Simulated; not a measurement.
Species: the einsteinium ion Es45+. Configuration: [Kr] 4d10 4f8.

Method: scalar-relativistic Kohn-Sham, exchange-only LDA, spin-polarised, spherical densities, point nucleus; open shells are filled with parallel spins first (spin-orbit coupling, left out, can overturn this in heavy ions); computed with a radial shooting solver on a logarithmic mesh with Libxc functionals.

Energy parts (eV):
part                   energy
total              -886485.06
kinetic            1089537.27
electron-nucleus  -2179488.86
Hartree             215423.96
exchange            -11957.44

Orbitals (lengths in bohr, moments of r in powers of bohr; r(max) is where P^2 peaks; r(90%) holds 90 % of the orbital's charge):
| orbital | occ. | eigenvalue (eV) | r(max) | <1/r> | <r^4> | r(90%) |
|---|---|---|---|---|---|---|
| 1s down | 1 | -141170.1 | 0.007041 | 141.8 | 1.303e-07 | 0.0227 |
| 1s up | 1 | -141170.1 | 0.007041 | 141.8 | 1.303e-07 | 0.0227 |
| 2s up | 1 | -28684.10 | 0.04289 | 33.43 | 0.00001717 | 0.0801 |
| 2s down | 1 | -28683.48 | 0.04289 | 33.43 | 0.00001716 | 0.0801 |
| 2p up | 3 | -23479.94 | 0.03757 | 26.56 | 0.00001706 | 0.0799 |
| 2p down | 3 | -23479.33 | 0.03757 | 26.56 | 0.00001705 | 0.0799 |
| 3s up | 1 | -8774.717 | 0.1220 | 12.25 | 0.0005960 | 0.194 |
| 3s down | 1 | -8764.409 | 0.1219 | 12.26 | 0.0005944 | 0.193 |
| 3p up | 3 | -7352.297 | 0.1267 | 10.35 | 0.0007531 | 0.206 |
| 3p down | 3 | -7341.152 | 0.1266 | 10.36 | 0.0007508 | 0.206 |
| 3d up | 5 | -6274.117 | 0.1039 | 9.514 | 0.0005824 | 0.194 |
| 3d down | 5 | -6265.191 | 0.1038 | 9.524 | 0.0005796 | 0.194 |
| 4s up | 1 | -3565.115 | 0.2664 | 5.558 | 0.01027 | 0.392 |
| 4s down | 1 | -3550.506 | 0.2665 | 5.548 | 0.01031 | 0.392 |
| 4p up | 3 | -3079.584 | 0.2865 | 4.831 | 0.01406 | 0.425 |
| 4p down | 3 | -3066.157 | 0.2866 | 4.820 | 0.01414 | 0.425 |
| 4d up | 5 | -2659.788 | 0.2854 | 4.424 | 0.01566 | 0.438 |
| 4d down | 5 | -2646.520 | 0.2857 | 4.413 | 0.01578 | 0.439 |
| 4f up | 7 | -2259.543 | 0.2379 | 4.135 | 0.01280 | 0.420 |
| 4f down | 1 | -2244.031 | 0.2383 | 4.127 | 0.01297 | 0.422 |
| 5s up | 0 | -1887.313 | 0.5026 | 2.972 | 0.1028 | 0.692 |
| 5s down | 0 | -1880.332 | 0.5035 | 2.964 | 0.1037 | 0.693 |
| 5p up | 0 | -1687.615 | 0.5432 | 2.666 | 0.1387 | 0.746 |
| 5p down | 0 | -1681.451 | 0.5443 | 2.658 | 0.1401 | 0.748 |

The highest occupied level is 4f down at -2244.0 eV. The density falls to 0.001 e/bohr^3 at r = 0.91 bohr.

Timing: the calculation behind this took 0.26 s on one thread (processor not recorded).
